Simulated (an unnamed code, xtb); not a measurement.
Relative energy of two isomers of C5H6N2S2

Structure I: `CS/C=C\c1ncns1`, a singlet. Structure II: `CC(=S)c1nc(C)ns1`, a singlet. Both are isolated molecules in the gas phase, relaxed with B3LYP/def2-SVP; each stands in its lowest conformer found.

I (Å):

```csv
atom,x (Å),y (Å),z (Å)
C,-1.6378,-2.2576,1.8472
C,0.0538,-0.3373,0.8273
C,1.1049,0.4063,0.4059
C,2.5187,0.1103,0.4943
C,4.6770,0.3875,0.2574
N,3.4499,0.9267,0.0385
N,4.7950,-0.7818,0.8459
S,0.1339,-1.8946,1.6171
S,3.2529,-1.3293,1.1925
H,-2.1547,-2.3264,0.8795
H,-1.6870,-3.2331,2.3501
H,-2.1151,-1.5007,2.4857
H,-0.9566,0.0529,0.6719
H,0.8933,1.3667,-0.0713
H,5.5762,0.9264,-0.0565
```

II (Å):

| atom | x (Å) | y (Å) | z (Å) |
| --- | --- | --- | --- |
| C | 1.2345 | -2.6049 | -2.6152 |
| C | 1.7681 | -1.3389 | -2.0091 |
| C | 1.1449 | -0.9247 | -0.7444 |
| C | -0.1682 | -0.9185 | 1.0152 |
| C | -1.2520 | -1.4597 | 1.8958 |
| N | 0.1812 | -1.5734 | -0.1358 |
| N | 0.4753 | 0.1942 | 1.3194 |
| S | 2.9680 | -0.4402 | -2.6757 |
| S | 1.6070 | 0.5109 | 0.1391 |
| H | 1.7510 | -2.8346 | -3.5547 |
| H | 1.3507 | -3.4403 | -1.9046 |
| H | 0.1499 | -2.5109 | -2.7909 |
| H | -0.9973 | -2.4766 | 2.2341 |
| H | -2.1987 | -1.5302 | 1.3370 |
| H | -1.3920 | -0.8098 | 2.7684 |

Task: Estimate E(II) − E(I) at the level CCSD(T)/def2-SVP + ΔMP2/def2-TZVPP.

Result: Calculated at CCSD(T)/def2-SVP + ΔMP2/def2-TZVPP: E(II) − E(I) = −0.420 eV, so structure II lies lower.

How the difference moves with the method:

```json
{"level": "GFN2-xTB", "geometry": "GFN2-xTB", "E(II) − E(I) (eV)": "−0.578", "departure from the last row (eV)": "−0.158", "job, with rough time for the two": "optimisation"}
{"level": "HF/STO-3G", "geometry": "GFN2-xTB", "E(II) − E(I) (eV)": "−0.118", "departure from the last row (eV)": "+0.302", "job, with rough time for the two": "single point, 0.34 s"}
{"level": "r2SCAN-D4/def2-SVP", "geometry": "GFN2-xTB", "E(II) − E(I) (eV)": "−0.500", "departure from the last row (eV)": "−0.081", "job, with rough time for the two": "single point, 1.8 s"}
{"level": "B3LYP/def2-SVP", "geometry": "B3LYP/def2-SVP", "E(II) − E(I) (eV)": "−0.475", "departure from the last row (eV)": "−0.056", "job, with rough time for the two": "optimisation, 48 s"}
{"level": "HF/def2-SVP", "geometry": "B3LYP/def2-SVP", "E(II) − E(I) (eV)": "−0.545", "departure from the last row (eV)": "−0.126", "job, with rough time for the two": "part of the CCSD(T) run"}
{"level": "MP2/def2-SVP", "geometry": "B3LYP/def2-SVP", "E(II) − E(I) (eV)": "−0.746", "departure from the last row (eV)": "−0.326", "job, with rough time for the two": "part of the CCSD(T) run"}
{"level": "CCSD(T)/def2-SVP", "geometry": "B3LYP/def2-SVP", "E(II) − E(I) (eV)": "−0.682", "departure from the last row (eV)": "−0.262", "job, with rough time for the two": "single point"}
{"level": "CCSD(T)/def2-SVP + ΔMP2/def2-TZVPP", "geometry": "B3LYP/def2-SVP", "E(II) − E(I) (eV)": "−0.420", "departure from the last row (eV)": "", "job, with rough time for the two": "single point, 48 s"}
```

As drawn, II has 2 C–C, 1 C=S in place of 2 C–S, 1 C=C.

The levels shown agree on the order. The largest departure from CCSD(T)/def2-SVP + ΔMP2/def2-TZVPP is that of MP2/def2-SVP, 0.326 eV. The last row adds to CCSD(T) the change of the MP2 difference between the two basis sets, here +0.262 eV, a large step that makes the value less sure.

With thermal terms from frequencies at re-optimised GFN2-xTB minima (ideal gas, soft modes damped towards free rotors, one conformer each, 298.15 K, 1 atm): on the last row, ΔE + ΔZPE = −0.404, ΔH = −0.392, ΔG = −0.426 eV.

The correlated steps freeze 17 core orbitals. Run with the unnamed code, xtb 6.7.1; the last row on 4 threads of AMD EPYC 9R45 96-Core Processor (Zen 5) on a shared host.

Wall time of the runs with 15 atoms in the input: unnamed code (10 runs), 0.16 to 40 s each. They ran on 4 threads of AMD EPYC 9R45 (Zen 5). The times give a sense of scale. The machines were shared with other jobs. The unnamed code was a development build.
